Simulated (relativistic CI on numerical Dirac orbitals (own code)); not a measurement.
# Energy levels of Es28+

Calculated at this level of theory: Dirac-Coulomb-Breit CI, separate exchange-only KLI orbitals for each configuration, model QED, unscaled Slater integrals (own radial code, finite nucleus).

Configurations in the expansion (outside the closed core [Kr] 4d10 4f14): 5s2 5p6 5d3, 5s2 5p6 5d2 5f, 5s2 5p5 5d4, 5s2 5p6 5d2 6s, 5s2 5p6 5d2 5g, 5s 5p6 5d4, 5s2 5p6 5d2 6p, 5s2 5p6 5d 5f 6s, 5s 5p6 5d3 5f, 5s2 5p6 5d 6s 6p, 5s2 5p6 5d 5f2, 5s2 5p6 5f3, 5s2 5p6 5f2 6s, 5s2 5p6 5f2 5g, 5s2 5p6 5f2 6p, 5s2 5p6 5d 6s2, 5s2 5p6 5f 6s2, 5s2 5p6 5g 6s2, 5s2 5p6 6s2 6p, 5s2 5p6 5d 5g2, 5s2 5p6 5f 5g2, 5s2 5p6 5g2 6s, 5s2 5p6 5g3, 5s2 5p6 5g2 6p, 5p6 5d5, 5p5 5d6, 5s2 5p6 5d 5f 6p, 5s2 5p6 5f 6s 6p, 5s2 5p6 5f 5g 6p, 5s2 5p6 5f 6p2. Double excitations out of closed p, d and f shells are left out; levels of such configurations are missing from the list, as are those of other unlisted configurations, and high levels can miss mixing partners. These lack a partner that the ground configuration has and come out too high: 5s 5p6 5d3 5f.

The lowest level is 5s2 5p6 5d3 4F_3/2, with 45 % of that term; Hund's rules for 5s2 5p6 5d3 give 4F with J = 3/2, in agreement.

```tsv
No.	Configuration	Term	J	E (cm⁻¹)	%	Next component (%)	Landé g	jj configuration (%)
1	5s2 5p6 5d3	4F	3/2	0	45	39 2D	0.725	5d3/2^3 (98)
2	5s2 5p6 5d3	4F	5/2	125832	82	16 2D	1.059	5d3/2^2 5d5/2 (99)
3	5s2 5p6 5d3	4P	3/2	137541	39	32 4F	1.181	5d3/2^2 5d5/2 (99)
4	5s2 5p6 5d3	4P	1/2	148745	58	42 2P	1.824	5d3/2^2 5d5/2 (100)
5	5s2 5p6 5d3	2G	7/2	149057	49	32 4F	1.047	5d3/2^2 5d5/2 (97)
6	5s2 5p6 5d3	2H	9/2	150825	46	42 2G	1.043	5d3/2^2 5d5/2 (99)
7	5s2 5p6 5d3	2D	5/2	196579	43	34 4P	1.254	5d3/2^2 5d5/2 (95)
8	5s2 5p6 5d3	4F	7/2	271173	66	31 2G	1.123	5d3/2 5d5/2^2 (98)
9	5s2 5p6 5d3	4F	9/2	282643	51	41 2H	1.138	5d3/2 5d5/2^2 (98)
10	5s2 5p6 5d3	4P	3/2	288929	40	38 2D	1.117	5d3/2 5d5/2^2 (99)
11	5s2 5p6 5d3	2P	1/2	295149	58	42 4P	1.507	5d3/2 5d5/2^2 (99)
12	5s2 5p6 5d3	4P	5/2	298624	40	36 2D	1.295	5d3/2 5d5/2^2 (95)
13	5s2 5p6 5d3	2H	11/2	304732	100		1.088	5d3/2 5d5/2^2 (100)
14	5s2 5p6 5d3	2D	5/2	317301	45	41 2F	1.097	5d3/2 5d5/2^2 (98)
15	5s2 5p6 5d3	2F	7/2	320160	78	20 2G	1.092	5d3/2 5d5/2^2 (98)
16	5s2 5p6 5d3	2D	3/2	358164	78	17 2P	0.894	5d3/2 5d5/2^2 (95)
17	5s2 5p6 5d3	2G	9/2	426339	50	37 4F	1.165	5d5/2^3 (98)
18	5s2 5p6 5d3	2D	3/2	451749	44	40 2P	1.135	5d5/2^3 (96)
19	5s2 5p6 5d3	2D	5/2	473230	59	22 2F	1.169	5d5/2^3 (97)
20	5s2 5p5 5d4	4P°	3/2	978715	21	18 4D°	1.472	5p3/2^3 5d3/2^4 (93)
21	5s2 5p5 5d4	6D°	5/2	1083614	30	24 4D°	1.511	5p3/2^3 5d3/2^3 5d5/2 (93)
22	5s2 5p5 5d4	4D°	7/2	1105789	22	22 6D°	1.320	5p3/2^3 5d3/2^3 5d5/2 (89)
23	5s2 5p5 5d4	4P°	1/2	1105937	28	24 6D°	1.817	5p3/2^3 5d3/2^3 5d5/2 (96)
24	5s2 5p5 5d4	4F°	9/2	1109225	30	20 4G°	1.237	5p3/2^3 5d3/2^3 5d5/2 (92)
25	5s2 5p5 5d4	2D°	3/2	1111623	26	23 4F°	1.281	5p3/2^3 5d3/2^3 5d5/2 (95)
26	5s2 5p5 5d4	4G°	11/2	1126122	34	25 2H°	1.172	5p3/2^3 5d3/2^3 5d5/2 (95)
27	5s2 5p5 5d4	2G°	7/2	1127378	23	20 2F°	1.073	5p3/2^3 5d3/2^3 5d5/2 (93)
28	5s2 5p5 5d4	4F°	5/2	1140142	26	20 2F°	1.051	5p3/2^3 5d3/2^3 5d5/2 (94)
29	5s2 5p5 5d4	4D°	3/2	1144539	23	19 4P°	1.446	5p3/2^3 5d3/2^3 5d5/2 (88)
30	5s2 5p5 5d4	4D°	5/2	1155653	26	19 4F°	1.265	5p3/2^3 5d3/2^3 5d5/2 (90)
31	5s2 5p5 5d4	2G°	9/2	1166553	29	21 4F°	1.141	5p3/2^3 5d3/2^3 5d5/2 (92)
32	5s2 5p5 5d4	4F°	7/2	1171622	26	20 2F°	1.157	5p3/2^3 5d3/2^3 5d5/2 (91)
33	5s2 5p5 5d4	4G°	5/2	1187206	35	27 2F°	0.812	5p3/2^3 5d3/2^3 5d5/2 (71)
34	5s2 5p5 5d4	4D°	1/2	1214663	32	24 2P°	0.793	5p3/2^3 5d3/2^3 5d5/2 (81)
35	5s2 5p5 5d4	2D°	3/2	1216213	31	25 4F°	0.815	5p3/2^3 5d3/2^3 5d5/2 (67)
36	5s2 5p5 5d4	6D°	7/2	1220868	29	17 2F°	1.346	5p3/2^3 5d3/2^2 5d5/2^2 (86)
37	5s2 5p5 5d4	6D°	9/2	1222235	32	15 4H°	1.264	5p3/2^3 5d3/2^2 5d5/2^2 (89)
38	5s2 5p5 5d4	6D°	3/2	1232513	22	17 2P°	1.477	5p3/2^3 5d3/2^2 5d5/2^2 (93)
39	5s2 5p5 5d4	4D°	1/2	1235226	33	29 4P°	1.435	5p3/2^3 5d3/2^2 5d5/2^2 (98)
40	5s2 5p5 5d4	4G°	11/2	1239740	29	25 4H°	1.205	5p3/2^3 5d3/2^2 5d5/2^2 (96)
41	5s2 5p5 5d4	4F°	5/2	1246711	26	18 6P°	1.286	5p3/2^3 5d3/2^2 5d5/2^2 (92)
42	5s2 5p5 5d4	4D°	7/2	1249134	31	18 4F°	1.150	5p3/2^3 5d3/2^2 5d5/2^2 (94)
43	5s2 5p5 5d4	4H°	13/2	1254443	47	44 4I°	1.159	5p3/2^3 5d3/2^2 5d5/2^2 (98)
44	5s2 5p5 5d4	4D°	5/2	1255939	38	15 4P°	1.305	5p3/2^3 5d3/2^2 5d5/2^2 (86)
45	5s2 5p5 5d4	4F°	7/2	1258718	27	25 4G°	1.177	5p3/2^3 5d3/2^2 5d5/2^2 (92)
```

Energies count from the lowest computed level; ° marks odd parity. Filled j subshells are mostly left out of the jj labels.

The mean weight of the leading LS term, summed over parents, in these 45 levels is 41 %, and that of the leading jj configuration (from the same eigenvectors) 93 %, so jj coupling describes them better and the LS labels are nominal.

At this charge energies of transitions that change n are usually good to better than 1 %, and those within a shell (Δn = 0) to a few per cent. Terms inside the open d or f shell come out 10 to 20 % too wide with unscaled integrals.

LS names give the leading component of a level, which can be under half, so a name can repeat, a term be missing and a line seem to break the LS rules.

The calculation behind this took 2.9 s of wall time on one thread of Arm Neoverse V2. The host was shared with other jobs.
